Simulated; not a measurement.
`C=CCN[SiH3]` + GeH₄ → `[SiH3]N[CH2][GeH3]` + ethylene  (formal exchange of groups at a C–C bond)

Isolated molecules relaxed with PBE0-D4/def2-TZVP; ΔE leaves out vibrations. CBS: MP2 limit from def2 TZ/QZ plus the TZ coupled-cluster correction, frozen cores. This one scheme is used for every species. Functionals use def2-TZVPP. For Ge outer-core shells are correlated without core-valence functions, which leaves a few kJ/mol of doubt a bond. Scalar relativity is left out up to krypton. Each species was taken in one conformer, which may not be the lowest.

```csv
level,ΔE (kJ/mol)
ωB97M-V,2.1
PBE-QIDH,3.1
PBE,3.0
RPA@PBE/def2-TZVPP,-0.7
MP2/def2-SVP,11.7
CCSD(T)/def2-SVP,12.4
SCS-MP2/def2-QZVPP,-0.8
HF/CBS(def2),6.7
```

Problem. What does CCSD(T)/CBS give? (Estimate.)

Solution. Computed: -1.9 kJ/mol. The listed levels differ from it by 4.0, 5.0, 4.9, 1.2, 13.6, 14.3, 1.1, 8.6 kJ/mol.

Largest T1 diagnostic among the species: 0.012.

At CCSD(T), def2-SVP lies +14.3 kJ/mol from the extrapolated value and def2-TZVPP +1.7 kJ/mol. Leaving LDA and LC-ωPBE aside and taking each functional with its dispersion term where it has one, the values, not all of them listed here, spread over 8.5 kJ/mol, from BLYP-D4 to B97M-V. LDA lies +9.5 kJ/mol from PBE without D4.

CCSD(T)/CBS has its own doubt, a few kJ/mol and more with outer-core shells, so smaller differences from it don't rank the levels.

Wall times of runs on species here (5 to 14 atoms): BLYP-D4/def2-TZVPP single point (4 runs), 0.5 to 2.9 s each; CCSD(T)/def2-SVP single point (4 runs), 0.35 to 9.5 s each; PBE0-D4/def2-TZVP relaxation (4 runs), 2.5 to 67 s each; CCSD(T)/def2-TZVPP single point (4 runs), 2.7 s to 5.4 min each. They ran on 2 to 4 threads of AMD EPYC 7R13 or Arm Neoverse V1 (where recorded). Some hosts were shared, and the program was a development build.
